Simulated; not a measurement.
The numbers below are computed, except where a source is named.
Problem. Ac4+, 85 electrons, occupied as [Hg] 6p5 (the NIST ground configuration). Code: a radial shooting solver on a logarithmic mesh with Libxc functionals. Model: non-relativistic Kohn-Sham, r2SCAN, spin-polarised, spherical densities, point nucleus; open shells are filled with parallel spins first (spin-orbit coupling, left out, can overturn this in heavy ions); meta-GGA in the generalised Kohn-Sham scheme; relativity is left out, which matters for an element this heavy. Some entries of the table are withheld. Estimate them.

| orbital | occ. | eigenvalue (hartree) | <r> (bohr) | <r^2> (bohr^2) |
|---|---|---|---|---|
| 1s up | 1 | -3450.062 | 0.01700 | 0.0003860 |
| 1s down | 1 | -3450.060 | 0.01700 | 0.0003860 |
| 2s up | 1 | -595.9353 | 0.07122 | 0.005943 |
| 2s down | 1 | -595.9350 | 0.07122 | 0.005943 |
| 2p up | 3 | -575.6192 | 0.06010 | 0.004369 |
| 2p down | 3 | -575.6179 | 0.06010 | 0.004369 |
| 3s up | 1 | -149.4859 | 0.1777 | 0.03598 |
| 3s down | 1 | -149.4855 | 0.1777 | 0.03598 |
| 3p up | 3 | -139.6557 | 0.1688 | 0.03291 |
| 3p down | 3 | -139.6547 | 0.1688 | 0.03291 |
| 3d up | 5 | -121.3237 | 0.1466 | 0.02502 |
| 3d down | 5 | -121.3226 | 0.1466 | 0.02502 |
| 4s up | 1 | -37.96365 | 0.3815 | 0.1637 |
| 4s down | 1 | -37.96203 | 0.3815 | 0.1637 |
| 4p up | 3 | -33.46022 | 0.3819 | 0.1652 |
| 4p down | 3 | -33.45831 | 0.3819 | 0.1652 |
| 4d up | 5 | -25.10506 | 0.3804 | 0.1662 |
| 4d down | 5 | -25.10295 | 0.3804 | 0.1662 |
| 4f up | 7 | -13.64184 | 0.3720 | 0.1622 |
| 4f down | 7 | -13.63961 | 0.3720 | 0.1622 |
| 5s up | 1 | -9.13791 | 0.8025 | 0.7184 |
| 5s down | 1 | -9.13356 | 0.8027 | 0.7185 |
| 5p up | 3 | (1) | 0.8410 | 0.7924 |
| 5p down | 3 | (2) | 0.8409 | 0.7921 |
| 5d up | 5 | -4.52549 | 0.9495 | 1.023 |
| 5d down | 5 | -4.51983 | 0.9482 | 1.019 |
| 6s up | 1 | -2.41589 | 1.757 | 3.425 |
| 6s down | 1 | -2.37678 | 1.758 | 3.430 |
| 6p up | 3 | -1.92301 | 1.925 | 4.119 |
| 6p down | 2 | -1.88444 | 1.930 | 4.140 |

Solution. 
(1) 5p up eigenvalue (hartree): -7.44518
(2) 5p down eigenvalue (hartree): -7.44110

Timing: the run behind this needed 0.19 s of wall time on one thread (processor not recorded).
